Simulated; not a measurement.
The promethium ion Pm2+, 59 electrons, occupied as [Kr] 4d10 4f6 5s2 5p5 (not the ground configuration). All-electron calculation, scalar-relativistic Kohn-Sham, B86b exchange with PBE correlation, spin-polarised, spherical densities, point nucleus; open shells are filled with parallel spins first (spin-orbit coupling, left out, can overturn this in heavy ions). Program: a radial shooting solver on a logarithmic mesh with Libxc functionals.

Local quantities along the radius. ELF = 1/(1 + alpha^2) is the electron localisation function; alpha = (tau - tau_W)/tau_unif compares the Pauli kinetic energy density with that of the uniform gas (summed over spins); r v_xc is r times the local exchange-correlation potential of spin up (hartree bohr); -r V(r) is the screened charge that the Kohn-Sham potential of spin up presents (atomic units); 4 pi r^2 rho is in e/bohr. tau is taken from the large components.

r (bohr)	ELF	alpha	r v_xc	-r V(r)	4 pi r^2 rho
0.001111	0.999	0.02394	-0.1219	60.68	4.049
0.001506	0.999	0.02480	-0.1387	60.54	6.647
0.002041	0.999	0.02662	-0.1626	60.35	10.73
0.002745	0.999	0.02975	-0.1935	60.11	16.71
0.00372	0.999	0.03523	-0.2338	59.77	25.56
0.005041	0.998	0.04473	-0.2825	59.32	37.46
0.006832	0.996	0.06212	-0.3386	58.72	51.89
0.00926	0.991	0.09663	-0.3983	57.93	66.66
0.01255	0.971	0.1728	-0.4553	56.91	77.70
0.01687	0.890	0.3511	-0.4998	55.63	80.75
0.02287	0.620	0.7826	-0.5295	53.96	75.80
0.03099	0.345	1.378	-0.5499	51.87	71.13
0.042	0.401	1.223	-0.6279	49.34	79.42
0.05692	0.667	0.7065	-0.7887	46.32	99.15
0.07714	0.735	0.6005	-0.8928	42.72	105.9
0.1037	0.488	1.024	-0.8967	38.68	88.71
0.1406	0.355	1.347	-0.9279	34.09	79.74
0.1905	0.667	0.7073	-1.162	29.31	92.57
0.2582	0.711	0.6372	-1.205	24.41	76.46
0.3499	0.249	1.738	-1.012	19.56	40.69
0.4742	0.501	0.9973	-1.228	15.13	40.07
0.6427	0.732	0.6048	-1.400	11.05	40.10
0.8641	0.471	1.059	-1.259	7.854	22.12
1.171	0.341	1.389	-1.153	5.581	11.41
1.587	0.592	0.8302	-1.161	4.145	7.381
2.151	0.499	1.002	-0.9653	3.230	3.172
2.915	0.116	2.757	-0.6486	2.692	0.7036
3.951	0.005	13.65	-0.4481	2.453	0.08082
5.312	0.000	76.20	-0.2747	2.275	0.005823
7.199	0.000	544.4	-0.1343	2.134	0.0002140

On this mesh the ELF has minima near r = 0.036, 0.12, 0.41, 1.0 bohr, which separate the shells, and maxima near 0.066 (0.74), 0.22 (0.75), 0.64 (0.73), 1.8 (0.60).

Cost: the calculation behind this took 0.42 s of wall time on one thread (processor not recorded).
